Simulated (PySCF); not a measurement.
Species: C3H4GeO.
Numbering: `[CH:1]#[C:2][GeH2:3][CH:4]=[O:5]` (hydrogens: H6 on C1; H7, H8 on Ge3; H9 on C4)

Structure used (PBE0-D3(BJ)/def2-SVP), in Å, numbered top down from 1:
```xyz
9
C3H4GeO angstrom
C      2.484   -0.442    0.164
C      1.396    0.065   -0.029
Ge    -0.347    0.775   -0.288
C     -1.681   -0.635    0.214
O     -2.837   -0.530   -0.089
H      3.452   -0.882    0.331
H     -0.544    1.993    0.627
H     -0.555    1.164   -1.757
H     -1.310   -1.524    0.795
```

Linear response at CAM-B3LYP/def2-SVPD (PySCF, frozen core in the response, non-relativistic). The structure is a single PBE0-D3(BJ)/def2-SVP conformer in the gas phase; no vibrational or solvent corrections. Relativistic effects, spin–orbit coupling among them, are left out although an element past zinc is present.

Static isotropic polarisability: 67.86 au (10.06 Å³), principal values 50.7, 63.2, 89.6 au.

(1) What is the polarisability at 1064 nm and at the sodium D line?

(2) What is the isotropic C6 coefficient between two such molecules, C6 = (3/π)∫α(iω)² dω?

(3) Which effective excitation energy ω̄ makes London's formula C6 = (3/4)α²ω̄ exact here?

(4) The lowest 10 singlets have (eV, f): 3.32, 0.001; 6.00, 0.000; 6.17, 0.021; 6.23, 0.003; 6.53, 0.061; 6.84, 0.016; 6.93, 0.018; 7.01, 0.019; 7.18, 0.066; 7.39, 0.045. What share of the static polarisability do they carry in the sum over states α = Σ f/ω²?

(5) How anisotropic is the static polarisability, by Δα² = ½[(α1 − α2)² + (α2 − α3)² + (α3 − α1)²]?

(6) What does −C6/R⁶ come to at R = 12 Å between centres?

(7) What three-body coefficient follows from the one-pole estimate C9 = (3/4)·α·C6?

Answers

(1) 68.62 au at 1064 nm (+1.1 %), 70.44 au at 589.3 nm (+3.8 %). The rise at 589.3 nm is 3.40 times that at 1064 nm; a pure ω² law gives 3.26. The lowest singlet lies at 374 nm, shorter than both wavelengths.

(2) 1626 au (Eh·bohr⁶) by a ten-point quadrature over imaginary frequencies, which is 972 eV·Å⁶ or 93.8 J·nm⁶/mol.

(3) ω̄ = 4·C6/(3α²) = 0.471 Eh = 12.8 eV. A one-pole form α(ω) = α/(1 − ω²/ω̄²) fitted to the 1064 nm value gives 11.1 eV. London's choice of the ionisation energy (9.53 eV, ΔSCF at the same level) gives C6 = 1210 au, 26 % too low.

(4) 3.96 au, 5.8 % of α; the largest term, 1.06 au, is that of the state at 6.53 eV. Their oscillator strengths add up to 0.25. Higher states carry the rest.

(5) Δα = 34.4 au, or 0.51 of the isotropic value.

(6) -31 J/mol. This is the leading, orientation-averaged term; C8 and higher terms are left out.

(7) 82800 au. This is an estimate from the two numbers above, not a computed integral.

The TDDFT CAM-B3LYP/def2-SVPD run behind this (9 atoms in its input) took 61 s (wall time) on one thread of Arm Neoverse V1, with a peak memory of 0.77 GiB. The host was shared, so the time is rough.
